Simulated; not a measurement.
```yaml
crystal:
  periodic: [false, false, false]
  atoms:
    - {symbol: B, position_ang: [-0.664379, 1.110601, -0.333706]}
    - {symbol: B, position_ang: [0.664029, -1.111256, 0.332226]}
    - {symbol: N, position_ang: [-1.315535, 2.208063, -0.655225]}
    - {symbol: N, position_ang: [1.319530, -2.201902, 0.667783]}
    - {symbol: N, position_ang: [-0.003655, -0.005507, -0.011087]}
basis:
  gaussian: {orbitals: def2-TZVPD, initial_orbitals: start.molden}
total_charge: -1
hamiltonian: {xc: pbe}
correlation: {method: rpa}
scf: {omitted_lower_state_checks: [starts]}
```

The file start.molden holds the orbitals of an earlier run on this structure, at another level or in another basis.

```sh
$ dft run in.yaml --threads 4 --pin off --events-out ev --progress --plain --max-ram 3916MiB
```

It prints (some lines left out):

```
Functional definition: PBE
1179 factors; integrals over basis functions are off by at most 8.2e-4 eV
mean field evaluation 1: about -5816.6848 eV, gradient 8.8e0 eV
mean field evaluation 2: about -5816.8023 eV, gradient 1.6e-1 eV
mean field evaluation 4: about -5816.8052 eV, gradient 3.4e-4 eV
mean field evaluation 8: about -5816.8052 eV, gradient 5.3e-8 eV
mean field evaluation 16: about -5816.8052 eV, gradient 2.7e-9 eV
mean field evaluation 32: about -5816.8052 eV, gradient 1.0e-9 eV
mean field -5816.80521229 eV, -213.7636487795 hartree, gradient 9.4e-10 eV, S^2 0.000000; 0 other end points of the search recorded, 0 dependent functions left out; unrestricted orbitals would lower it
mean field evaluation 64: about -5791.0591 eV, gradient 2.5e-4 eV
5 core orbitals not correlated: weight in the atoms' cores, before any rotation towards them, 1.000 or more for the frozen orbitals, at most 0.000 for the correlated occupied ones
reference -5785.94735242 eV, -212.6296433456 hartree; 11, 11 occupied and 169, 169 virtual orbitals, 1179 factors
Error: the energy between an occupied orbital and the lowest state that it is excited into in its spin channel is -0.4352 eV and must be positive: a state without a gap has no random-phase energy
```

Problem. Can the result of this run be used?

Solution. No. The run stopped with an error. The reference has no gap: an occupied orbital lies above an empty one, and the correlation energy can't be formed.

Timing: a run of the calculation behind this (5 atoms in its input) lasted 9 s of wall time on 4 threads of Arm Neoverse V2. The host was shared with other jobs. The program was a development build.
